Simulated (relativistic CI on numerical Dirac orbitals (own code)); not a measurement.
What each ingredient does to the levels of Rf LXXIII

Base calculation: Dirac-Coulomb-Breit CI, separate exchange-only KLI orbitals for each configuration, model QED, unscaled Slater integrals.

CI space (outside the closed core [Ar] 3d10): 4s²4p², 4s²4p4d, 4s4p³, 4s²4d², 4s²4p4f, 4p⁴, 4s4p²4d, 4s²4f², 4s4p²4f, 4p²4d², 4s²4d4f, 4s4p4d², 4p³4d, 4p²4f², 4s4p4d4f, 4p³4f. Levels of other configurations are missing.

Variants: (1) Breit term removed. Shifts of the energy above 4s²4p² ³P0, in eV, for the lowest level and the first level of each name with at least 55 % of one term (blank where a level changes its place among those of its configuration and J or its character, or is not in the variant):

```
       Level     Base    Δ(1)
  4s²4p² ³P0     0.00    0.00
  4s²4p² ³P1   610.96   +6.08
  4s²4p² ¹D2   617.58   +6.27
4s²4p4d ³F°2   874.26   +7.45
  4s²4p² ³P2  1233.86  +12.09
  4s²4p² ¹S0  1249.14  +11.88
 4s²4p4f ³G3  1288.52  +10.53
  4s4p³ ³D°3  1414.39   +8.01
  4s4p³ ³P°0  1423.29   +7.58
  4s4p³ ¹D°2  1438.48   +8.08
4s²4p4d ³P°0  1516.57  +12.85
4s²4p4d ³F°4  1613.10  +15.42
     4p⁴ ³P2  1622.70   +3.80
4s²4p4d ³D°3  1641.62  +15.28
4s²4p4d ¹P°1  1647.34  +14.99
 4s4p²4d ⁵D0  1657.67   +8.11
 4s4p²4d ³F2  1689.46   +9.08
 4s4p²4d ³P0  1726.44   +8.87
 4s4p²4d ³G5  1789.92  +11.39
  4s²4d² ³F2  1792.88  +14.05
  4s²4d² ³P0  1808.72  +13.79
```

At this charge energies of transitions that change n are usually good to better than 1 %, and those within a shell (Δn = 0) to a few per cent.

Ionisation energy from the two ground configurations alone: base 6098.71 eV; Breit term removed 6111.57 eV. The NIST ASD value (theoretical) is 6100 eV.

LS names give the leading component of a level, which can be under half, so a name can repeat, a term be missing and a line seem to break the LS rules.

Of two timed runs behind this, the shorter took 0.66 s of wall time and the longer 0.9 s, on one thread (processor not recorded).
